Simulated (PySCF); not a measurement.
Constitutional and geometric isomers with formula CH5BN2. All species are isolated molecules in the gas phase. One relaxed conformer stands for each flexible species; it need not be the lowest. Strings in code marks are SMILES.

The HOMO–LUMO gap from two functionals at the same geometries (B3LYP-D3(BJ)/def2-TZVP), both in PySCF: PBE-D3(BJ)/def2-TZVP and B3LYP-D3(BJ)/def2-TZVP. B3LYP has the VWN-RPA correlation part, as in Gaussian. 

| species | PBE-D3(BJ)/def2-TZVP (eV) |
|---|---|
| `C(N)(N)=B` (N–C–N–H torsion -64°, N–C–N–H torsion -64°) | 1.48 |
| `N=BCN` (N–B–C–N torsion 0°, B–C–N–H torsion -58°) | 5.19 |
| `N(=C)BN` (C–N–B–N torsion -91°, N–B–N–H torsion -173°) | 3.79 |
| `[H]/N=B/NC` (C–N–B–N torsion 81°) | 5.24 |
| `N(/C=N/[H])B` (H–B–N–C torsion 0°, B–N–C–N torsion 0°) | 4.35 |
| `B=NCN` (B–N–C–N torsion -12°, N–C–N–H torsion -177°) | 5.19 |
| `B/C(N)=N\[H]` (H–B–C–N torsion -122°, N–C–N–H torsion 7°) | 3.09 |
| `B(N)/C=N\[H]` (N–C–B–N torsion -180°, C–B–N–H torsion 0°) | 3.29 |

**Question.** What does B3LYP-D3(BJ)/def2-TZVP give for each?

**Answer.** 
- `C(N)(N)=B` (N–C–N–H torsion -64°, N–C–N–H torsion -64°): 3.10
- `N=BCN` (N–B–C–N torsion 0°, B–C–N–H torsion -58°): 6.98
- `N(=C)BN` (C–N–B–N torsion -91°, N–B–N–H torsion -173°): 5.79
- `[H]/N=B/NC` (C–N–B–N torsion 81°): 6.82
- `N(/C=N/[H])B` (H–B–N–C torsion 0°, B–N–C–N torsion 0°): 6.43
- `B=NCN` (B–N–C–N torsion -12°, N–C–N–H torsion -177°): 7.03
- `B/C(N)=N\[H]` (H–B–C–N torsion -122°, N–C–N–H torsion 7°): 4.76
- `B(N)/C=N\[H]` (N–C–B–N torsion -180°, C–B–N–H torsion 0°): 5.41
Over these rows, drawn at random from the members with no instability flagged (it was tested for open shells, ions and some series alone), PBE minus B3LYP-D3(BJ): mean -1.84 eV, from -2.11 eV to -1.58 eV.
